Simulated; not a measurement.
Reaction (substitution at a C–Si bond): `C#C[SiH](F)OC` + `N=CO` → `C#C/N=C/O` + `CO[SiH2]F`

Isolated molecules relaxed with PBE0-D4/def2-TZVP; ΔE leaves out vibrations. CBS: MP2 limit from def2 TZ/QZ plus the TZ coupled-cluster correction, frozen cores. This one scheme is used for every species. Functionals use def2-TZVPP. HSE06 is defined as in plane-wave codes. One conformer a species, not always the lowest.

```tsv
level	ΔE (kcal/mol)
HSE06-D4	17.9
r2SCAN0	19.3
```

Q: What does CCSD(T)/CBS give? (Best estimate.)

A: The calculation gave: +23.3 kcal/mol. The listed levels differ from it by -5.4, -4.0 kcal/mol.

Q: What do rigid-rotor, harmonic-oscillator terms from PBE0-D4/def2-TZVP frequencies (298.15 K, 1 bar) make of the CCSD(T)/CBS value? (An estimate is asked.)

A: the program gave: ΔZPE = -1.5 kcal/mol, ΔH = +21.5 kcal/mol, ΔS = -4 J/(mol·K), ΔG = +21.8 kcal/mol.

Largest T1 diagnostic among the species: 0.015.

From BLYP to BHLYP (50 % exact exchange), in def2-TZVPP and without D4, ΔE moves by +2.7 kcal/mol. At CCSD(T), def2-SVP lies −5.0 kcal/mol from the extrapolated value and def2-TZVPP −0.5 kcal/mol. In def2-TZVPP, CCSD(T) changes the Hartree–Fock value by +1.2 kcal/mol (the triples alone add −0.3 kcal/mol) and MP2 changes it by +1.0 kcal/mol.

CCSD(T)/CBS has its own doubt, a few kJ/mol and more with outer-core shells, so smaller differences from it don't rank the levels.

Wall times of runs on species here (6 to 11 atoms): PBE0-D4/def2-TZVPP single point (4 runs), 0.85 to 3.5 s each; CCSD(T)/def2-SVP single point (4 runs), 0.55 to 8 s each; CCSD(T)/def2-TZVPP single point (4 runs), 8 s to 4.5 min each; PBE0-D4/def2-TZVP vibrational analysis (4 runs), 23 s to 3.2 min each. They ran on 2 to 4 threads of Arm Neoverse V1 or Arm Neoverse V2 (where recorded). Some hosts were shared, and the program was a development build.
